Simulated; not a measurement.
A set of 12 reactions (ligand exchange), with CCSD(T)/CBS values in kJ/mol:

```csv
reaction,ΔE
`O[Si](F)(Cl)Br` + HBr → `O[Si](Cl)(Br)Br` + H–F,52.4
`FC[SiH2]O[SiH3]` + `[NH2][AlH2]` → `FC[SiH2][NH][AlH2]` + `O[SiH3]`,29.5
`N[SiH2]O[Si](N)(O)O` + `N[SiH](O)F` → `N[SiH2]O[SiH](N)F` + `N[Si](O)(O)O`,1.7
`CN(C)B(F)S` + NH₃ → `NB(F)S` + `CNC`,17.0
`OCBF` + `C[SeH]` → `C[Se]BF` + CH₃OH,-72.7
`N[Si@H](F)[Si@@H](N)F` + HCl → `N[Si@H](Cl)[Si@@H](N)F` + H–F,33.1
`NB(S)Br` + `O[SiH3]` → `NB(Br)O[SiH3]` + H₂S,-64.2
`[SiH3]O[SiH2][SiH3]` + `CSS` → `CSS[SiH2][SiH3]` + `O[SiH3]`,35.2
`CB(N)Cl` + CH₃OH → `COB(C)N` + HCl,-22.3
`C[SiH2][SiH2]O` + HCl → `C[SiH2][SiH2]Cl` + H₂O,-20.0
`BCBO` + `OB1CO1` → `BOB1CO1` + `CBO`,-105.0
`F[SiH](Cl)C[SiH3]` + HI → `F[SiH](Cl)I` + `C[SiH3]`,-66.1
```

Isolated molecules relaxed with PBE0-D4/def2-TZVP; ΔE leaves out vibrations. CCSD(T)/CBS adds triple-zeta CCSD(T) − MP2 to the extrapolated MP2 energy (def2 sets, frozen cores). This one scheme is used for every species. Functionals use def2-TZVPP. B3LYP here is the variant with VWN-RPA as its local correlation; programs differ in this. Elements past krypton have def2 core potentials. For Br, I, Se outer-core shells are correlated without core-valence functions, which leaves a few kJ/mol of doubt a bond. Scalar relativity is left out up to krypton. One conformer a species, not always the lowest. Close contacts that the SMILES don't draw, and that count in the energies: Al···F 2.01 Å in `FC[SiH2][NH][AlH2]`.

Task: Give the mean, mean absolute and largest difference (level minus CCSD(T)/CBS, kJ/mol) for: r2SCAN-D4, PBE0-D4, ωB97X-V, ωB97M-V, B2PLYP, PBE, r2SCAN, B3LYP, MP2/def2-TZVPP, CCSD/def2-TZVPP, CCSD(T)/def2-TZVPP, SCS-MP2/def2-QZVPP, HF/CBS(def2), CCSD/CBS(def2). (Best estimate.)

Result: The calculation gave: 
```json
{"level": "r2SCAN-D4", "mean": "1.4", "mean absolute": "2.4", "largest": "7.7"}
{"level": "PBE0-D4", "mean": "-0.3", "mean absolute": "4.0", "largest": "-8.1"}
{"level": "ωB97X-V", "mean": "2.5", "mean absolute": "3.6", "largest": "8.0"}
{"level": "ωB97M-V", "mean": "1.7", "mean absolute": "3.0", "largest": "7.5"}
{"level": "B2PLYP", "mean": "2.6", "mean absolute": "4.9", "largest": "11.5"}
{"level": "PBE", "mean": "1.2", "mean absolute": "4.9", "largest": "11.4"}
{"level": "r2SCAN", "mean": "1.6", "mean absolute": "2.9", "largest": "8.9"}
{"level": "B3LYP", "mean": "3.9", "mean absolute": "7.6", "largest": "16.2"}
{"level": "MP2/def2-TZVPP", "mean": "0.0", "mean absolute": "2.0", "largest": "-5.3"}
{"level": "CCSD/def2-TZVPP", "mean": "3.1", "mean absolute": "5.4", "largest": "11.4"}
{"level": "CCSD(T)/def2-TZVPP", "mean": "2.3", "mean absolute": "3.2", "largest": "8.7"}
{"level": "SCS-MP2/def2-QZVPP", "mean": "0.8", "mean absolute": "2.5", "largest": "4.9"}
{"level": "HF/CBS(def2)", "mean": "4.6", "mean absolute": "15.6", "largest": "32.2"}
{"level": "CCSD/CBS(def2)", "mean": "0.8", "mean absolute": "2.5", "largest": "5.7"}
```

The largest T1 diagnostic in the set is 0.015, for `BOB1CO1` (customary mark 0.02).

CCSD(T)/CBS is a level of theory with its own doubt, and the functionals carry their triple-zeta basis error, so these figures describe this set and don't rank the functionals.

Wall times of runs on species here (2 to 15 atoms): PBE0-D4/def2-TZVPP single point (42 runs), 0.15 to 12 s each on 2 to 4 threads, plus one NVIDIA H100 GPU for 5 of the runs; B97M-V/def2-TZVPP single point (29 runs), 0.45 to 17 s each on 2 to 4 threads; wB97M-V/def2-TZVPP single point (42 runs), 0.55 to 28 s each on 2 to 4 threads, plus one NVIDIA H100 GPU for 5 of the runs; CCSD(T)/def2-QZVPP single point (15 runs), 0.75 to 87 s each on 2 threads, plus one NVIDIA H100 GPU for 6 of the runs; MP2/def2-QZVPP single point (26 runs), 3.4 to 42 s each on 2 to 4 threads, plus one NVIDIA H100 GPU for 6 of the runs; PBE0-D4/def2-TZVP vibrational analysis (29 runs), 0.8 s to 7.8 min each on 2 to 4 threads. They ran on various AMD EPYC, Arm Neoverse and Intel Xeon processors (where recorded). Some hosts and some GPUs were shared, so the times are rough. The program was a development build.
